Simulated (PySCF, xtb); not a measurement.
C₂H₇ISi, SMILES C[SiH](C)I.

GFN2-xTB in xtb at its own geometry gives an orbital gap of 5.54 eV and a dipole moment of 5.90 D.

Geometry optimised at B3LYP-D3(BJ)/def2-SVP. The def2 effective core potentials stand for the cores of I; spin–orbit coupling is left out.

Problem. What does HF/def2-TZVP (PySCF) give? (Estimate from the structure and the level; the computed values follow.)

Solution. gap 12.94 eV (levels -9.87 and 3.07 eV), dipole 2.59 D.
